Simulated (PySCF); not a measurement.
C4H10OSi, SMILES C/C=C/OC[SiH3]. Heavy atoms are numbered as in [CH3:1]/[CH:2]=[CH:3]/[O:4][CH2:5][SiH3:6]. Hydrogens are named by the atom that carries them.

Geometry optimised at PBE0-D3(BJ)/def2-SVP. The structure was generated by enumeration; whether it is a known compound was not checked. Other conformers were not sampled.

The numbers are results of PBE/def2-TZVP in PySCF, not measurements.

Atomic charges (e), one atom of each kind:

```csv
atom,meta-Löwdin,IAO,Mulliken
C1 (CH3),-0.34,-0.42,-0.34
C2 (CH),[?],-0.21,-0.10
C3 (CH),0.05,0.03,-0.02
O4,[?],-0.31,-0.18
C5 (CH2),[?],-0.34,-0.18
Si6 (SiH3),0.44,0.58,0.15
H on C1,0.12,0.15,0.12
H on C2,[?],0.15,0.09
H on C3,0.10,0.12,0.07
H on C5,[?],0.14,0.11
H on Si6,-0.07,-0.10,-0.02
```

Problem. Complete the blanks. (The exact figures need the calculation; the answer reports its results.)

Solution. 
- C2 (CH), meta-Löwdin: -0.18
- O4, meta-Löwdin: -0.30
- C5 (CH2), meta-Löwdin: -0.23
- H on C2, meta-Löwdin: 0.12
- H on C5, meta-Löwdin: 0.11

Problem. Give the Mayer and Wiberg (Löwdin basis) orders of the bonds. (Estimate from the structure and the level; the computed values follow.)

Solution. 
| bond | Mayer | Wiberg |
|---|---|---|
| C1–C2 | 0.99 | 1.33 |
| C2–C3 | 1.86 | 2.03 |
| C3–O4 | 1.11 | 1.60 |
| O4–C5 | 0.93 | 1.46 |
| C5–Si6 | 1.00 | 1.18 |
